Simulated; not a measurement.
Methyldiphenylsulfonium hydroxide (C₁₃H₁₄OS) was relaxed with PBE0-D4 (def2-SVP) in these states: charge -1 doublet, neutral singlet. The geometries follow in no particular order.

A:

Cartesian coordinates in Å:
```
C 1.4967 1.9933 -0.0497
S 0.1763 1.0375 -0.6780
C 0.5683 -0.4368 -1.4820
C 1.6536 -1.2838 -1.0606
C 1.9159 -2.4547 -1.7443
C 1.1504 -2.8572 -2.8596
C 0.0835 -2.0114 -3.2827
C -0.2018 -0.8407 -2.6188
C -0.6498 0.5296 0.8858
C -1.0795 -0.7909 1.0153
C -1.8525 -1.1636 2.1134
C -2.2271 -0.2129 3.0664
C -1.8057 1.1099 2.9183
C -1.0103 1.4904 1.8382
H 2.2005 1.3563 0.5122
H 0.9262 3.4818 0.8587
H 1.9875 2.4199 -0.9405
H 2.2696 -0.9828 -0.2086
H 2.7478 -3.0852 -1.4089
H 1.3740 -3.7859 -3.3894
H -0.5213 -2.2931 -4.1518
H -1.0262 -0.2017 -2.9528
H -0.7943 -1.5147 0.2459
H -2.1646 -2.2062 2.2263
H -2.8436 -0.5034 3.9220
H -2.0872 1.8599 3.6643
H -0.6393 2.5175 1.7474
O 0.4946 4.3149 1.2544
H -0.1418 4.5140 0.5588
```

B:

```
atom    x (Å)    y (Å)    z (Å)
  C1   1.2219  -1.9478   1.2479
  S2  -0.3089  -0.9842   1.2866
  C3   0.6768   0.6440   1.0315
  C4   1.4504   0.9650  -0.0867
  C5   2.1650   2.1598  -0.1238
  C6   2.1060   3.0457   0.9549
  C7   1.3330   2.7313   2.0697
  C8   0.6215   1.5294   2.1047
  C9  -1.0285  -0.8565  -0.3612
 C10  -1.6424   0.3428  -0.7217
 C11  -2.2312   0.4608  -1.9788
 C12  -2.1814  -0.6015  -2.8796
 C13  -1.5656  -1.7963  -2.5080
 C14  -1.0054  -1.9372  -1.2406
 H15   1.5120  -2.1076   0.2006
 H16   0.9928  -2.8959   1.7408
 H17   1.9948  -1.3656   1.7626
 H18   1.4855   0.2861  -0.9449
 H19   2.7693   2.4073  -1.0007
 H20   2.6639   3.9849   0.9218
 H21   1.2810   3.4236   2.9141
 H22   0.0116   1.2737   2.9783
 H23  -1.6512   1.1868  -0.0292
 H24  -2.7239   1.3956  -2.2562
 H25  -2.6325  -0.5017  -3.8697
 H26  -1.5368  -2.6382  -3.2039
 H27  -0.6005  -2.8888  -0.8959
 O28  -1.1143  -2.7410   1.4119
 H29  -2.0629  -2.5743   1.4755
```

Problem. Judge from the bond lengths which geometry belongs to which state (an estimate).

Solution. A is the charge -1 doublet (S2–O28 3.818 Å, C1–H16 1.835 Å, S2–C3 1.724 Å); B is the neutral singlet (S2–O28 1.937 Å, C1–H16 1.093 Å, S2–C3 1.920 Å).

At PBE0-D4/def2-SVP the highest occupied level of the relaxed charge -1 doublet lies above zero (up to 1.17 eV). By energy differences its removal costs 0.30 eV (each at its own geometry, to the charge 0 singlet, at PBE0-D4/def2-SVP); self-interaction error and the lack of diffuse functions both raise the level. The charge -1 doublet has come apart into loosely held pieces.

Run times: of two timed runs behind this (PBE0-D4/def2-SVP relaxation; inputs of 29 atoms), the shorter needed 4.2 min of wall time and the longer 26 min, on 4 threads of Arm Neoverse V2. Launch command: `dft run in.yaml --threads 4 --pin off --events-out ev --progress --plain --max-ram 6963MiB`. The hosts were shared with other jobs. The program was a development build.
